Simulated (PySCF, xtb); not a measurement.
Al(H)2(F)(HNMe2) (C2H9AlFN), SMILES CNC.[F][AlH2] (of its parts, which are bonded in the computed structure), neutral, multiplicity 1.

Harmonic wavenumbers (cm⁻¹) from GFN2-xTB in xtb 6.7.1 at its own minimum, in rising order: 58, 115, 122, 171, 195, 244, 349, 417, 455, 463, 670, 718, 829, 947, 962, 1005, 1057, 1162, 1204, 1228, 1350, 1409, 1419, 1463, 1471, 1473, 1482, 1753, 1776, 2952, 2954, 3013, 3021, 3025, 3028, 3290.

Problem. What does PySCF with B3LYP-D3(BJ)/def2-SVP give at its own minimum? (The exact figures need the calculation; the answer reports its results.)

Solution. 62, 147, 206, 229, 241, 278, 379, 459, 541, 583, 738, 761, 819, 924, 1021, 1035, 1083, 1153, 1242, 1267, 1425, 1432, 1454, 1472, 1480, 1485, 1489, 1885, 1896, 3031, 3033, 3124, 3127, 3151, 3167, 3477. Paired by order, the mean absolute difference is 59 cm⁻¹ and the zero-point energies are 67.5 and 70.5 kcal/mol.
